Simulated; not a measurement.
The technetium ion Tc3+, 40 electrons, occupied as [Ar] 3d10 4s2 4p5 4d4 5d1 (not the ground configuration).

Calculated with a radial shooting solver on a logarithmic mesh with Libxc functionals: scalar-relativistic Kohn-Sham, SCAN, spin-unpolarised, spherical densities, finite nucleus; meta-GGA in the generalised Kohn-Sham scheme; Fermi nuclear charge, rms radius 4.4112 fm.

Energy parts (hartree):
total: -4282.09839
kinetic: 4421.81514
electron-nucleus: -10259.76789
Hartree: 1683.40172
exchange-correlation: -127.54736

Orbitals (lengths in bohr, moments of r in powers of bohr):
orbital	occ.	eigenvalue (hartree)	<r^2>
1s	2	-770.1565	0.001587
2s	2	-111.7407	0.02634
2p	6	-100.0575	0.02077
3s	2	-20.96409	0.1964
3p	6	-17.08879	0.2007
3d	10	-10.85058	0.1905
4s	2	-4.23981	1.228
4p	5	-3.15171	1.473
4d	4	-1.56745	2.392
5d	1	-0.56615	17.40

The highest occupied level is 5d at -15.406 eV. The density falls to 0.001 e/bohr^3 at r = 4.57 bohr. Summed over all electrons, <r^2> = 40.48 bohr^2, which gives a Langevin (diamagnetic) susceptibility term of -32.1 x 10^-6 cm^3/mol.

Empty levels of this run are not shown, since the potential may be unsettled where no density lies.

The calculation behind this took 0.15 s on one thread (processor not recorded).
